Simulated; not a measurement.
Reactions of C2H6O2Si (`C[SiH](O)C=O`).

Calculated with an electronic-structure code (gas phase, PBE0-D4/def2-TZVP geometries, no zero-point term in ΔE). CCSD(T)/CBS adds triple-zeta CCSD(T) − MP2 to the extrapolated MP2 energy (def2 sets, frozen cores). This one scheme is used for every species, atoms too. Functionals use def2-TZVPP. No spin–orbit coupling; open shells (•) take unrestricted orbitals. Spin–orbit coupling would lower the free atoms: a little for C, O, Si. For Ga outer-core shells are correlated without core-valence functions, so the limit isn't a true one: a few kJ/mol of doubt a bond, and 10 to 20 or more in all where bonds break to atoms. Scalar relativity is left out up to krypton. One conformer a species, not always the lowest.

```tsv
reaction	CCSD(T)/CBS(def2) (kcal/mol)
`C[SiH](O)C=O` + `CCCCCl` → `O=C[SiH](O)Cl` + `CCCCC`	?
`C[SiH](O)C=O` + `O[SiH](F)N[SiH2]F` → `C[Si@H](O)N[Si@@H](O)F` + `O=C[SiH2]F`	?
`C[SiH](O)C=O` → `C=C[SiH](O)O`	-33.3
`C[SiH](O)C=O` → `C1OC[SiH2]O1`	18.4
`C[SiH](O)C=O` + `OCCCO` → `O=C[SiH](O)CO` + `CCCO`	6.8
`C[SiH](O)C=O` + `NC(=O)C=O` → `C[SiH](O)C(N)=O` + `O=CC=O`	?
`C[SiH](O)C=O` + `[BH2][GaH][SiH3]` → `B[SiH](O)C=O` + `[CH3][GaH][SiH3]`	7.4
`C[SiH](O)C=O` + `C[Si](O)(O)O` → `C[SiH](O)O[Si](C)(O)O` + `C=O`	-33.8
`C[SiH](O)C=O` + `NC(F)O[SiH3]` → `C[SiH2]C=O` + `NC(O)(F)O[SiH3]`	29.5
`C[SiH](O)C=O` → 2 C• + 6 H• + 2 O• + Si•	1028.0
```

**Question.** Fill in the missing values. (Best estimate.)

**Answer.** The program gave: `C[SiH](O)C=O` + `CCCCCl` → `O=C[SiH](O)Cl` + `CCCCC`: -26.5 kcal/mol; `C[SiH](O)C=O` + `O[SiH](F)N[SiH2]F` → `C[Si@H](O)N[Si@@H](O)F` + `O=C[SiH2]F`: +1.4 kcal/mol; `C[SiH](O)C=O` + `NC(=O)C=O` → `C[SiH](O)C(N)=O` + `O=CC=O`: 0.0 kcal/mol.

Largest T1 diagnostic: 0.016, for `NC(=O)C=O`.

Wall times of runs on species here (4 to 18 atoms): PBE0-D4/def2-TZVPP single point (24 runs), 0.35 to 9.5 s each on 2 to 4 threads, plus one NVIDIA H100 GPU for 5 of the runs; PBE0-D4/def2-TZVP vibrational analysis (16 runs), 4 s to 2.9 min each on 2 to 4 threads. They ran on various AMD EPYC, Arm Neoverse and Intel Xeon processors (where recorded). Some hosts and some GPUs were shared with other jobs. The program was a development build.
